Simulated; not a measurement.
## Nudged elastic band run: H4C10Cl

input.yaml

```yaml
crystal:
  lattice:
    - [5.048742, 0.0, 0.0]
    - [0.0, 5.048742, 0.0]
    - [0.0, 0.0, 16.1647]
  atoms:
    - { symbol: H, position: [0.4277868, 0.0, 0.0618632] }
    - { symbol: H, position: [0.0722132, 0.0, 0.0618632] }
    - { symbol: H, position: [0.9277868, 0.0, 0.0618632] }
    - { symbol: H, position: [0.5722132, 0.0, 0.0618632] }
    - { symbol: H, position: [0.4277868, 0.5, 0.0618632] }
    - { symbol: H, position: [0.0722132, 0.5, 0.0618632] }
    - { symbol: H, position: [0.9277868, 0.5, 0.0618632] }
    - { symbol: H, position: [0.5722132, 0.5, 0.0618632] }
    - { symbol: C, position: [0.25, 0.0, 0.1011278] }
    - { symbol: C, position: [0.75, 0.0, 0.1011278] }
    - { symbol: C, position: [0.25, 0.5, 0.1011278] }
    - { symbol: C, position: [0.75, 0.5, 0.1011278] }
    - { symbol: C, position: [0.25, 0.25, 0.1563407] }
    - { symbol: C, position: [0.75, 0.25, 0.1563407] }
    - { symbol: C, position: [0.25, 0.75, 0.1563407] }
    - { symbol: C, position: [0.75, 0.75, 0.1563407] }
    - { symbol: C, position: [0.00282304, 0.25003723, 0.20661291] }
    - { symbol: C, position: [0.49717858, 0.25003804, 0.20661379] }
    - { symbol: C, position: [-0.00045586, 0.75013403, 0.21721821] }
    - { symbol: C, position: [0.50044886, 0.75013473, 0.21721934] }
    - { symbol: C, position: [-0.00063617, 0.01542358, 0.2694022] }
    - { symbol: C, position: [0.50060447, 0.01541764, 0.26940719] }
    - { symbol: C, position: [0.00041787, 0.48546995, 0.26937399] }
    - { symbol: C, position: [0.49958464, 0.48548388, 0.26937133] }
    - { symbol: C, position: [0.24997672, 0.10247451, 0.31493159] }
    - { symbol: C, position: [0.74998118, 0.1130657, 0.31095502] }
    - { symbol: C, position: [0.25000857, 0.40429518, 0.31466908] }
    - { symbol: C, position: [0.74999233, 0.38763718, 0.31032102] }
    - { symbol: Cl, position: [0.24863936, 0.79858181, 0.50854534] }
    - { symbol: Cl, position: [0.2497918, 1.19823141, 0.42252515] }
basis:
  ecutwfc: 420.0
kpoints:
  mp_grid: { grid: [2, 2, 1] }
hamiltonian:
  xc: pbe
  pseudopotentials: { kind: paw, paw: { folder: soft_1 } }
scf:
  occupations: { method: gaussian, width: 0.02 }
  lower_state_search: "off"
neb:
  images: 7
  f_tol: 0.03
  initial_path: idpp
  max_iterations: 33
  optimiser: fire
  constraints: [{ sites: [0, 1, 2, 3, 4, 5, 6, 7, 8, 9, 10, 11, 12, 13, 14, 15] }]
  final_atoms:
    - { symbol: H, position: [0.42778688, 0.0, 0.0618632] }
    - { symbol: H, position: [0.07221316, 0.0, 0.0618632] }
    - { symbol: H, position: [0.92778692, 0.0, 0.0618632] }
    - { symbol: H, position: [0.5722132, 0.0, 0.0618632] }
    - { symbol: H, position: [0.42778688, 0.50000004, 0.0618632] }
    - { symbol: H, position: [0.07221316, 0.50000004, 0.0618632] }
    - { symbol: H, position: [0.92778692, 0.50000004, 0.0618632] }
    - { symbol: H, position: [0.5722132, 0.50000004, 0.0618632] }
    - { symbol: C, position: [0.25000002, 0.0, 0.10112777] }
    - { symbol: C, position: [0.75000006, 0.0, 0.10112777] }
    - { symbol: C, position: [0.25000002, 0.50000004, 0.10112777] }
    - { symbol: C, position: [0.75000006, 0.50000004, 0.10112777] }
    - { symbol: C, position: [0.25000002, 0.25000002, 0.15634067] }
    - { symbol: C, position: [0.75000006, 0.25000002, 0.15634067] }
    - { symbol: C, position: [0.25000002, 0.75000006, 0.15634067] }
    - { symbol: C, position: [0.75000006, 0.75000006, 0.15634067] }
    - { symbol: C, position: [-0.00571636, 0.24693481, 0.20706165] }
    - { symbol: C, position: [0.50571528, 0.2529827, 0.20706937] }
    - { symbol: C, position: [-0.00035335, 0.74789707, 0.21687597] }
    - { symbol: C, position: [0.50034047, 0.75202907, 0.21686741] }
    - { symbol: C, position: [-0.00410904, 0.01143286, 0.27093367] }
    - { symbol: C, position: [0.49990482, 0.01941784, 0.26712068] }
    - { symbol: C, position: [-3.342e-05, 0.48043233, 0.26710767] }
    - { symbol: C, position: [0.50400637, 0.48843458, 0.2709255] }
    - { symbol: C, position: [0.24937704, 0.11284904, 0.30950672] }
    - { symbol: C, position: [0.73965769, 0.08915244, 0.32034687] }
    - { symbol: C, position: [0.25045914, 0.38700884, 0.30948529] }
    - { symbol: C, position: [0.76018726, 0.41067878, 0.32034593] }
    - { symbol: Cl, position: [0.85363939, 0.50117663, 0.42344921] }
    - { symbol: Cl, position: [0.64655569, -0.00156187, 0.42341328] }
  order_check: true
```

Run as:

```bash
$ dft run input.yaml --threads 1 --pin off --max-ram 3072MiB --backend cpu --events-out ev --progress --plain --runs-dir out
```

Output, in part (warnings, iteration lines):

```
NEB end point (image 0): max|allowed force component| = 6.203e-3 eV/Å (the criterion of neb.relax_end_points is 1.000e-2)
NEB end point (image 8): max|allowed force component| = 1.609e-2 eV/Å (the criterion of neb.relax_end_points is 1.000e-2)
NEB iter   1: max|band force component| = 3.373e0 eV/Å  barrier→ = 1.7487 eV  barrier← = 3.3478 eV  Δτ_max = 0.0542 Å  (133 SCF iters)
NEB iter   2: max|band force component| = 2.558e0 eV/Å  barrier→ = 1.4619 eV  barrier← = 3.0609 eV  Δτ_max = 0.0939 Å  (85 SCF iters)
NEB iter   3: max|band force component| = 3.633e0 eV/Å  barrier→ = 1.3297 eV  barrier← = 2.9288 eV  Δτ_max = 0.0135 Å  (89 SCF iters)
NEB iter   4: max|band force component| = 2.155e0 eV/Å  barrier→ = 1.2901 eV  barrier← = 2.8892 eV  Δτ_max = 0.0216 Å  (63 SCF iters)
NEB iter   5: max|band force component| = 2.068e0 eV/Å  barrier→ = 1.2387 eV  barrier← = 2.8377 eV  Δτ_max = 0.0267 Å  (71 SCF iters)
NEB iter   6: max|band force component| = 1.912e0 eV/Å  barrier→ = 1.2011 eV  barrier← = 2.8002 eV  Δτ_max = 0.0018 Å  (71 SCF iters)
NEB iter   7: max|band force component| = 1.901e0 eV/Å  barrier→ = 1.1983 eV  barrier← = 2.7973 eV  Δτ_max = 0.0035 Å  (39 SCF iters)
NEB iter   8: max|band force component| = 1.879e0 eV/Å  barrier→ = 1.1928 eV  barrier← = 2.7918 eV  Δτ_max = 0.0053 Å  (47 SCF iters)
[... lines left out ...]
Error: NEB band did not converge after 33 iterations: max|band force component| = 6.25e-1 eV/Å (threshold 3.0e-2); raise `neb.max_iterations` in a new run, which can start from the last band evaluated (`neb.initial_path`, with `crystal.atoms` and `neb.final_atoms` set to its first and last images), …
```

The run ended unconverged. The band didn't meet its force threshold, so its energies are provisional: the largest band force was still 0.63 eV/Å, and over the last iterations the top moved between 0.87 and 0.89 eV. Limits of this set-up: coarse k mesh, thin slab, slab without dipole correction, no dispersion correction for a molecule that may bind weakly.

Final band (atoms are numbered from 1 in the order of the input):

```tsv
image	path coordinate (Å)	energy (eV)	C25–Cl30 (Å)	C27–Cl30 (Å)	C26–Cl30 (Å)
0	0.00	0.00	1.81	2.03	3.13
1	1.11	0.10	1.86	2.55	3.13
2	2.22	0.43	2.54	3.35	3.44
3	3.33	0.59	3.25	3.49	3.94
4	4.44	0.69	4.07	3.49	4.62
5	5.59	0.70	3.62	3.23	4.01
6	6.77	0.87	3.32	3.28	3.23
7	8.01	-0.39	2.82	3.15	2.53
8	9.22	-1.60	2.78	3.35	1.79
```

Time of the run: 28 min on 1 thread of Arm Neoverse V1, with other jobs on the host, peak memory 0.98 GiB.
